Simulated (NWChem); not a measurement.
System: GaNH$_{4}$Cl$_{2}$; SMILES of its parts N.[GaH]([Cl])[Cl]

```xyz
8

Ga    -0.0903     0.5354     0.0136
H     -0.3617     2.0546     0.2250
Cl     0.7961    -0.6196     1.6467
Cl     0.5272    -0.1651    -1.9650
N     -1.9403    -0.4572     0.0265
H     -2.7657     0.1272     0.1615
H     -2.0273    -0.9474    -0.8662
H     -1.9050    -1.1536     0.7739
```
Atoms are numbered in this order, from 1.

Program: NWChem. STO-3G and 3-21G are far too small for this property and stand as cheap habits. All runs use the structure optimised with PBE0/def2-SVP. GIAO values for the isolated, static molecule; σ is the absolute isotropic shielding, δ = σ(reference) − σ with the isolated reference molecule computed at the same levels (1H: tetramethylsilane, 15N: ammonia).

Estimate the computed values for Hartree-Fock/STO-3G. Quantities: σ Ga1 (ppm); δ H2 (ppm); σ Cl3 (ppm); δ N5 (ppm); δ H6 (rotor mean) (ppm).


```
Item                      Value
-----------------------  ------
σ Ga1 (ppm)              1711.3
δ H2 (ppm)                 1.73
σ Cl3 (ppm)              1307.4
δ N5 (ppm)                 -5.4
δ H6 (rotor mean) (ppm)    3.59
```
